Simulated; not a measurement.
Exchange energies: the exact (Fock) value of the Kohn-Sham orbitals and density-functional approximations, as 100 (|E| - |E exact|)/|E exact|, negative where the magnitude is too small. Species: Ca [Ar] 4s2; Am [Rn] 5f7 7s2. All-electron calculation, non-relativistic Kohn-Sham, LDA (Slater exchange, Perdew-Wang correlation), spin-polarised, spherical densities, point nucleus. Program: a radial shooting solver on a logarithmic mesh with Libxc functionals. Every spin shell is full or empty, so the densities are truly spherical. Functionals are evaluated on that one density, not self-consistently.

functional             Ca        Am
exact (hartree)  -35.1351  -454.658
LDA                 -7.33     -3.50
B88                 +0.04     +0.07
PBE                 -0.46     -0.32
revPBE              -0.13     -0.25
RPBE                0.00     -0.22
PW91                -0.04     +0.05
SOGGA               -3.26     -1.67
B86b                +0.13     0.00
G96                 +0.15     +0.49
EV93                +0.90     -0.54
APBE                +0.61     +0.22
revTPSS             -0.54     -0.88
r2SCAN              -0.01     -0.22
MS2                 +0.01     -0.66
MVS                 -0.21     +0.04

Cost: of two timed runs behind this, the shorter took 0.21 s of wall time and the longer 0.49 s, on one thread (processor not recorded).
